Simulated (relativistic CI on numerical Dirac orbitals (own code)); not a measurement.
Fm XII: computed level list

Calculated at this level of theory: Dirac-Coulomb-Breit CI, separate exchange-only KLI orbitals for each configuration, QED by a radiative potential, unscaled Slater integrals (own radial code, finite nucleus).

CI space (outside the closed core [Xe] 4f14 5d10 6s2): 5f7 6p2, 5f8 7s. The list is cut by size and lacks configurations that can hold low levels.

```tsv
No.	Configuration	Term	J	E (eV)	%	jj configuration (%)
1	5f7(8S°) 6p2(3P)	10P°	7/2	0.0000	28	5f5/2^5 5f7/2^2 6p1/2^2 (32)
2	5f7 6p2	4H°	7/2	3.2513	10	5f7/2 6p1/2^2 (70)
3	5f7(6D°) 6p2(1S)	6D°	5/2	4.4565	18	5f5/2^5 5f7/2^2 6p1/2^2 (64)
4	5f7(6I°) 6p2(1S)	6I°	7/2	4.7243	23	5f5/2^5 5f7/2^2 6p1/2^2 (61)
5	5f7(6I°) 6p2(1S)	6I°	9/2	4.8704	18	5f5/2^5 5f7/2^2 6p1/2^2 (79)
6	5f7(6P°) 6p2(1S)	6P°	3/2	5.2116	27	5f5/2^4 5f7/2^3 6p1/2^2 (42)
7	5f7(6I°) 6p2(1S)	6I°	17/2	5.4454	29	5f5/2^5 5f7/2^2 6p1/2^2 (60)
8	5f7(6I°) 6p2(1S)	6I°	11/2	5.6088	21	5f5/2^5 5f7/2^2 6p1/2^2 (47)
9	5f7(6I°) 6p2(1S)	6I°	13/2	5.8869	19	5f5/2^5 5f7/2^2 6p1/2^2 (43)
10	5f7(6D°) 6p2(1S)	6D°	9/2	5.9439	13	5f5/2^4 5f7/2^3 6p1/2^2 (61)
11	5f7(6I°) 6p2(1S)	6I°	15/2	6.0402	24	5f5/2^4 5f7/2^3 6p1/2^2 (48)
12	5f7(4D°) 6p2(1S)	4D°	7/2	6.4203	14	5f5/2^5 5f7/2^2 6p1/2^2 (53)
13	5f7(4G°) 6p2(1S)	4G°	5/2	6.7658	14	5f5/2^5 5f7/2^2 6p1/2^2 (47)
14	5f7(6I°) 6p2(1S)	6I°	7/2	7.0658	12	5f5/2^4 5f7/2^3 6p1/2^2 (49)
15	5f7(6G°) 6p2(1S)	6G°	11/2	7.1160	15	5f5/2^5 5f7/2^2 6p1/2^2 (44)
16	5f7 6p2	6D°	5/2	7.2768	15	5f5/2^4 5f7/2^3 6p1/2^2 (43)
17	5f7(6D°) 6p2(1S)	6D°	1/2	7.3056	43	5f5/2^4 5f7/2^3 6p1/2^2 (54)
18	5f7(4F°) 6p2(1S)	4F°	9/2	7.3478	12	5f5/2^5 5f7/2^2 6p1/2^2 (47)
19	5f7 6p2	6P°	3/2	7.4537	15	5f5/2^4 5f7/2^3 6p1/2^2 (65)
20	5f7(6G°) 6p2(1S)	6G°	3/2	7.5085	21	5f5/2^4 5f7/2^3 6p1/2^2 (44)
21	5f7(4N°) 6p2(1S)	4N°	17/2	7.6217	21	5f5/2^4 5f7/2^3 6p1/2^2 (56)
22	5f7(4H°) 6p2(1S)	4H°	13/2	7.8940	14	5f5/2^5 5f7/2^2 6p1/2^2 (57)
23	5f7(4G°) 6p2(1S)	4G°	11/2	7.9482	15	5f5/2^5 5f7/2^2 6p1/2^2 (48)
24	5f7(6G°) 6p2(1S)	6G°	13/2	8.0365	18	5f5/2^4 5f7/2^3 6p1/2^2 (36)
25	5f7(4G°) 6p2(1S)	4G°	7/2	8.2879	14	5f5/2^5 5f7/2^2 6p1/2^2 (48)
26	5f7(4D°) 6p2(3P)	6F°	1/2	8.3330	40	5f5/2^4 5f7/2^3 6p1/2^2 (42)
27	5f7(4G°) 6p2(1S)	4G°	9/2	8.3837	10	5f5/2^4 5f7/2^3 6p1/2^2 (47)
28	5f7(6G°) 6p2(1S)	6G°	7/2	8.5838	12	5f5/2^4 5f7/2^3 6p1/2^2 (55)
29	5f7(4I°) 6p2(1S)	4I°	15/2	8.7890	17	5f5/2^5 5f7/2^2 6p1/2^2 (53)
30	5f7(4N°) 6p2(1S)	4N°	19/2	8.8560	18	5f5/2^4 5f7/2^3 6p1/2^2 (92)
31	5f7(4L°) 6p2(1S)	4L°	13/2	8.9147	19	5f5/2^4 5f7/2^3 6p1/2^2 (83)
32	5f7(4G°) 6p2(3P)	6H°	5/2	8.9149	19	5f5/2^4 5f7/2^3 6p1/2^2 (63)
33	5f7(4G°) 6p2(1S)	4G°	9/2	8.9569	12	5f5/2^5 5f7/2^2 6p1/2^2 (43)
34	5f7(4N°) 6p2(1S)	4N°	23/2	9.1132	29	5f5/2^4 5f7/2^3 6p1/2^2 (90)
35	5f7(4K°) 6p2(1S)	4K°	11/2	9.1853	20	5f5/2^4 5f7/2^3 6p1/2^2 (79)
36	5f7(6F°) 6p2(1S)	6F°	5/2	9.2428	15	5f5/2^4 5f7/2^3 6p1/2^2 (49)
37	5f7(4L°) 6p2(1S)	4L°	15/2	9.2702	19	5f5/2^4 5f7/2^3 6p1/2^2 (76)
38	5f7(4H°) 6p2(1S)	4H°	7/2	9.3547	20	5f5/2^4 5f7/2^3 6p1/2^2 (56)
39	5f7(6F°) 6p2(1S)	6F°	3/2	9.3799	22	5f5/2^4 5f7/2^3 6p1/2^2 (53)
40	5f7(4H°) 6p2(1S)	4H°	11/2	9.4687	14	5f5/2^4 5f7/2^3 6p1/2^2 (82)
41	5f7(4N°) 6p2(1S)	4N°	21/2	9.4905	22	5f5/2^4 5f7/2^3 6p1/2^2 (75)
42	5f7(4H°) 6p2(1S)	4H°	9/2	9.5702	15	5f5/2^4 5f7/2^3 6p1/2^2 (67)
43	5f7(4F°) 6p2(1S)	4F°	5/2	9.7011	13	5f5/2^4 5f7/2^3 6p1/2^2 (41)
44	5f7 6p2	4P°	3/2	9.7114	14	5f5/2^5 5f7/2^2 6p1/2^2 (45)
45	5f7(6F°) 6p2(1S)	6F°	9/2	9.8640	11	5f5/2^3 5f7/2^4 6p1/2^2 (53)
```

Energies count from the lowest computed level; ° marks odd parity. Percentages are summed over parent terms; the parents shown are those of the largest component, closed shells are left out there. Filled j subshells are mostly left out of the jj labels.

The mean weight of the leading LS term, summed over parents, in these 45 levels is 18 %, and that of the leading jj configuration (from the same eigenvectors) 56 %, so jj coupling describes them better and the LS labels are nominal.

At this charge energies of transitions that change n are usually good to better than 1 %, and those within a shell (Δn = 0) to a few per cent. Terms inside the open d or f shell come out 10 to 20 % too wide with unscaled integrals. Levels and lines within the n = 5 or 6 shells can be off by up to 10 % or somewhat more, and those that change n by about 2 %, since core polarisation is missing.

LS names give the leading component of a level, which can be under half, so a name can repeat, a term be missing and a line seem to break the LS rules.

Run time: the calculation behind this needed 22 s of wall time on one thread (processor not recorded).
